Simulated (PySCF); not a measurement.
Si(H)(NH2) (H3NSi), SMILES N[SiH] (connectivity only; charge and spin as stated), neutral, multiplicity 1. Heavy atoms are numbered as in [SiH:1][NH2:3]. Hydrogens are named by the atom that carries them.

Geometry optimised at B3LYP-D3(BJ)/def2-TZVP.

Method: PBE/def2-TZVPD run with PySCF.

Mulliken values depend strongly on the basis, most of all with diffuse functions as here. ESP charges are fitted to the potential on shells at 1.4 to 2.0 van der Waals radii. Atomic charges (e), one atom of each kind:

| atom | meta-Löwdin | ESP fit | IAO | Mulliken |
|---|---|---|---|---|
| Si1 (SiH) | 0.22 | -0.06 | 0.31 | -0.07 |
| H on Si1 | -0.11 | -0.01 | -0.14 | -0.03 |
| N3 (NH2) | -0.59 | -0.49 | -0.72 | -0.30 |
| H on N3 | 0.24 | 0.28 | 0.27 | 0.21 |
